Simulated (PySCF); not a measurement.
Levels of Fr from EOM-EA-GCCSD

Reference: closed-shell Fr+, [Rn]; one electron is added. Calculated with PySCF 2.14, two-component X2C-1e with screened spin-orbit coupling, dyall-v3z with one added diffuse shell each of s, p, d, f type (35s31p20d13f, 319 functions); frozen [Kr] 4d10 4f14; the 248 highest virtual spinors dropped; of the others 106 kept and the rest restored at second order. No Breit or QED terms. Binding energies in eV.

```json
{"level": "7s1/2", "Koopmans": "3.566"}
{"level": "7p1/2", "Koopmans": "2.338"}
{"level": "7p3/2", "Koopmans": "2.188"}
{"level": "6d5/2", "Koopmans": "1.632"}
{"level": "6d3/2", "Koopmans": "1.618"}
{"level": "8s1/2", "Koopmans": "1.521"}
{"level": "8p1/2", "Koopmans": "1.146"}
{"level": "8p3/2", "Koopmans": "1.092"}
```

Question: How does correlation move these levels?

Answer: 7s1/2: second order 4.092, EOM-CCSD 4.040, NIST 4.073; 7p1/2: second order 2.544, EOM-CCSD 2.532, NIST 2.555; 7p3/2: second order 2.338, EOM-CCSD 2.328, NIST 2.346; 6d5/2: second order 1.922, EOM-CCSD 1.910; 6d3/2: second order 1.942, EOM-CCSD 1.930; 8s1/2: second order 1.638, EOM-CCSD 1.620; 8p1/2: second order 1.205, EOM-CCSD 1.199, NIST 1.207; 8p3/2: second order 1.137, EOM-CCSD 1.133, NIST 1.139.

Only part of the computed levels is shown.

The highest levels are limited by the diffuse functions of the basis.

Timing: the PySCF run behind this needed 2.1 min of wall time on 8 threads of Intel Xeon Platinum 8175M. The host was shared with other jobs, which can slow a run. Work shared with other runs, such as the integrals, isn't counted.
